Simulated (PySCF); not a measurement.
## Bonding in `[BH3-][S@+](C)CCF`

Species: C3H10BFS.
Atom-mapped SMILES: `[BH3-:1][S@+:2]([CH3:3])[CH2:4][CH2:5][F:6]` (hydrogens: H7, H8, H9 on B1; H10, H11, H12 on C3; H13, H14 on C4; H15, H16 on C5)

Structure used (PBE0-D3(BJ)/def2-SVP), in Å, numbered top down from 1:
```xyz
16
C3H10BFS angstrom
B     -0.9774   -1.5155    0.7464
S     -0.8313    0.4226    0.7484
C     -1.4460    0.9244   -0.8679
C      0.9303    0.8131    0.6119
C      1.7270   -0.0774   -0.3177
F      3.0178    0.3873   -0.3389
H     -2.1793   -1.6726    0.8842
H     -0.3296   -1.8313    1.7325
H     -0.5294   -1.9072   -0.3191
H     -1.2913    2.0028   -1.0075
H     -0.9651    0.3436   -1.6658
H     -2.5213    0.7027   -0.8637
H      1.3203    0.7304    1.6375
H      1.0140    1.8678    0.3071
H      1.7187   -1.1190    0.0347
H      1.3273   -0.0538   -1.3450
```

Bond orders from the PBE0/pcSseg-1 density (PySCF). One conformer (not necessarily the lowest) at the PBE0-D3(BJ)/def2-SVP geometry, without solvent, vibrations or thermal averaging.

**Question.** How far do the computed orders between heavy atoms stray from the drawn ones?

**Answer.** The largest departure is 0.350, at B1–S2 (drawn single, 0.650). Drawn single, order below 0.88: B1–S2 (0.650). The SMILES, with its formal charges, is one Lewis structure only.

**Question.** Set the Mayer orders of the bonds between heavy atoms beside their lengths.

**Answer.** 
```
 bond  drawn as  length (Å)  Mayer order
B1–S2    single       1.944        0.650
S2–C3    single       1.801        0.959
S2–C4    single       1.810        0.945
C4–C5    single       1.514        0.999
C5–F6    single       1.372        0.881
```

**Question.** And the bonds to hydrogen?

**Answer.** B–H: 0.95 to 0.96 (3 bonds); C–H: 0.93 to 0.95 (7 bonds).

**Question.** Sum the orders of all bonds at each heavy atom with more than one neighbour and set the sums beside the valence in the SMILES.

**Answer.** B1 3.522 (drawn 4), S2 2.554 (drawn 3), C3 3.789 (drawn 4), C4 3.800 (drawn 4), C5 3.768 (drawn 4). Orders between atoms that aren't bonded are not in these sums.

The Mayer order sums products of elements of PS (density times overlap matrix) between the two atoms' basis functions, so it depends on the basis set.

The run behind these numbers computed NMR shieldings as well. Cost: about 27 s of CPU time on one thread; the machine was shared, so the figure is rough.
